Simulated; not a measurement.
The numbers below are computed, except where a source is named.
Species: the mendelevium ion Md86+. Configuration: [Ne] 3s2 3p3 (the NIST ground configuration). Code: a radial shooting solver on a logarithmic mesh with Libxc functionals. Model: scalar-relativistic Kohn-Sham, r2SCAN, spin-polarised, spherical densities, finite nucleus; open shells are filled with parallel spins first (spin-orbit coupling, left out, can overturn this in heavy ions); meta-GGA in the generalised Kohn-Sham scheme; Fermi nuclear charge, rms radius 5.89 fm (estimated from 0.836 A^(1/3) + 0.57 fm).

Local quantities along the radius. ELF = 1/(1 + alpha^2) is the electron localisation function; alpha = (tau - tau_W)/tau_unif compares the Pauli kinetic energy density with that of the uniform gas (summed over spins). tau is taken from the large components.

r (bohr)	ELF	alpha
0.0009424	1.000	0.01649
0.00117	1.000	0.01891
0.00144	1.000	0.02202
0.001787	0.999	0.02645
0.0022	0.999	0.03249
0.002731	0.998	0.04169
0.003389	0.997	0.05588
0.004173	0.994	0.07779
0.005179	0.987	0.1163
0.006428	0.967	0.1857
0.007914	0.912	0.3097
0.009822	0.769	0.5485
0.01219	0.529	0.9439
0.01501	0.354	1.352
0.01863	0.337	1.402
0.02293	0.481	1.038
0.02846	0.696	0.6614
0.03533	0.818	0.4718
0.04349	0.832	0.4501
0.05398	0.686	0.6771
0.067	0.305	1.508
0.08249	0.214	1.915
0.1024	0.568	0.8714
0.1271	0.858	0.4061
0.1564	0.879	0.3711
0.1942	0.733	0.6041
0.239	0.301	1.526
0.2967	0.023	6.538
0.3682	0.000	50.33

On this mesh the ELF has minima near r = 0.017, 0.074 bohr, which separate the shells, and maxima near 0.039 (0.84), 0.14 (0.89).

Cost: the calculation behind this took 0.15 s of wall time on one thread of Arm Neoverse N1. The host was shared, so the time is rough.
